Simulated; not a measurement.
Cf3+, 95 electrons, occupied as [Rn] 5f9.

All-electron calculation, Dirac Kohn-Sham, B86b exchange with PBE correlation, spin-unpolarised, spherical densities, finite nucleus; open shells fill j = l - 1/2 first; Fermi nuclear charge, rms radius 5.84 fm (estimated from 0.836 A^(1/3) + 0.57 fm). Program: a radial shooting solver on a logarithmic mesh with Libxc functionals.

Energy parts (hartree):
total: -33076.0371
kinetic: 41983.8715
electron-nucleus: -86646.5450
Hartree: 12127.0012
exchange-correlation: -540.3649

Orbitals (lengths in bohr, moments of r in powers of bohr; <r^-3> diverges for s and p1/2; r(max) is where P^2 peaks):
| orbital | occ. | eigenvalue (hartree) | <1/r> | r(max) | <r^-3> |
|---|---|---|---|---|---|
| 1s1/2 | 2 | -4966.504 | 137.8 | 0.007213 | - |
| 2s1/2 | 2 | -951.4156 | 35.37 | 0.04398 | - |
| 2p1/2 | 2 | -920.7891 | 35.41 | 0.03075 | - |
| 2p3/2 | 4 | -727.2479 | 24.53 | 0.04049 | 44570 |
| 3s1/2 | 2 | -245.7228 | 12.77 | 0.1246 | - |
| 3p1/2 | 2 | -231.4383 | 12.70 | 0.1148 | - |
| 3p3/2 | 4 | -186.1094 | 9.809 | 0.1340 | 11370 |
| 3d3/2 | 4 | -163.4976 | 9.713 | 0.1025 | 2037 |
| 3d5/2 | 6 | -154.6545 | 9.171 | 0.1075 | 1506 |
| 4s1/2 | 2 | -65.61978 | 5.481 | 0.2764 | - |
| 4p1/2 | 2 | -58.99374 | 5.376 | 0.2716 | - |
| 4p3/2 | 4 | -46.80394 | 4.387 | 0.3080 | 3108 |
| 4d3/2 | 4 | -36.29000 | 4.213 | 0.2948 | 529.7 |
| 4d5/2 | 6 | -34.10197 | 4.022 | 0.3050 | 380.4 |
| 4f5/2 | 6 | -20.25295 | 3.778 | 0.2557 | 97.59 |
| 4f7/2 | 8 | -19.65332 | 3.707 | 0.2600 | 90.53 |
| 5s1/2 | 2 | -15.75495 | 2.477 | 0.5649 | - |
| 5p1/2 | 2 | -13.04958 | 2.367 | 0.5772 | - |
| 5p3/2 | 4 | -9.95301 | 1.991 | 0.6504 | 785.3 |
| 5d3/2 | 4 | -5.97882 | 1.772 | 0.6912 | 114.0 |
| 5d5/2 | 6 | -5.51751 | 1.697 | 0.7143 | 80.38 |
| 5f5/2 | 6 | -1.22471 | 1.192 | 0.8582 | 10.90 |
| 5f7/2 | 3 | -1.16113 | 1.158 | 0.8756 | 9.812 |
| 6s1/2 | 2 | -3.08484 | 1.041 | 1.185 | - |
| 6p1/2 | 2 | -2.27270 | 0.9293 | 1.282 | - |
| 6p3/2 | 4 | -1.76521 | 0.7729 | 1.484 | 121.7 |

The highest occupied level is 5f7/2 at -31.596 eV. Summed over all electrons, <r^2> = 49.19 bohr^2, which gives a Langevin (diamagnetic) susceptibility term of -39 x 10^-6 cm^3/mol. The electron density at the nucleus is 1.028e+07 e/bohr^3. The density falls to 0.001 e/bohr^3 at r = 3.39 bohr.

The calculation behind this took 0.23 s on one thread (processor not recorded).
